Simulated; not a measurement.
Species: Rf. Configuration: [Rn] 5f14 6d2 7s2 (the NIST ground configuration).

Method: scalar-relativistic Kohn-Sham, Slater X-alpha with alpha = 0.898, spin-polarised, spherical densities, point nucleus; open shells are filled with parallel spins first (spin-orbit coupling, left out, can overturn this in heavy ions); computed with a radial shooting solver on a logarithmic mesh with Libxc functionals.

Energy parts (eV):
total: -1052897.74
kinetic: 1328244.52
electron-nucleus: -2745224.12
Hartree: 384861.11
exchange: -20779.24

Orbitals (lengths in bohr, moments of r in powers of bohr):
orbital,occ.,eigenvalue (eV),<1/r>,<r>,<r^2>
1s down,1,-158659.3,158.4,0.01118,0.0001794
1s up,1,-158659.3,158.4,0.01118,0.0001794
2s up,1,-31248.11,37.35,0.04690,0.002635
2s down,1,-31248.07,37.35,0.04690,0.002635
2p up,3,-24542.39,28.41,0.04568,0.002567
2p down,3,-24542.36,28.41,0.04568,0.002567
3s up,1,-8207.321,13.52,0.1216,0.01698
3s down,1,-8207.319,13.52,0.1216,0.01698
3p up,3,-6396.546,11.08,0.1292,0.01939
3p down,3,-6396.545,11.08,0.1292,0.01939
3d up,5,-5141.173,10.10,0.1183,0.01635
3d down,5,-5141.159,10.10,0.1183,0.01635
4s up,1,-2245.816,5.929,0.2601,0.07633
4s down,1,-2245.795,5.929,0.2601,0.07633
4p up,3,-1657.487,4.985,0.2864,0.09312
4p down,3,-1657.466,4.985,0.2864,0.09312
4d up,5,-1177.974,4.490,0.2954,0.1002
4d down,5,-1177.949,4.490,0.2954,0.1002
4f up,7,-705.8122,4.150,0.2830,0.09269
4f down,7,-705.7935,4.150,0.2830,0.09269
5s up,1,-535.6512,2.773,0.5214,0.3040
5s down,1,-535.6163,2.773,0.5214,0.3040
5p up,3,-344.0722,2.318,0.5962,0.3990
5p down,3,-344.0472,2.318,0.5962,0.3990
5d up,5,-175.7326,1.959,0.6826,0.5287
5d down,5,-175.6956,1.960,0.6824,0.5283
6s up,1,-81.2702,1.187,1.129,1.424
6s down,1,-80.7431,1.193,1.124,1.411
6p up,3,-36.2038,0.8986,1.444,2.350
6p down,3,-35.0735,0.9084,1.430,2.303
5f up,7,-21.7376,1.434,0.9209,1.019
5f down,7,-21.4583,1.443,0.9132,0.9979
7s up,1,-7.1578,0.4050,3.096,10.82
7s down,1,-5.3988,0.3876,3.246,12.02
6d up,2,-3.7583,0.5096,2.542,7.750
6d down,0,-1.9748,0.4954,2.692,9.018

The highest occupied level is 6d up at -3.758 eV. The density falls to 0.001 e/bohr^3 at r = 4.80 bohr. For comparison, the ionisation energy in NIST's Atomic Spectra Database is 6.02 eV (theoretical). In exact Kohn-Sham theory the highest level is minus the ionisation energy, but local and semilocal functionals leave it too shallow, through self-interaction and a potential that decays too fast; potentials with the right tail come closer.

Run time: the run behind this needed 0.44 s of wall time on one thread (processor not recorded).
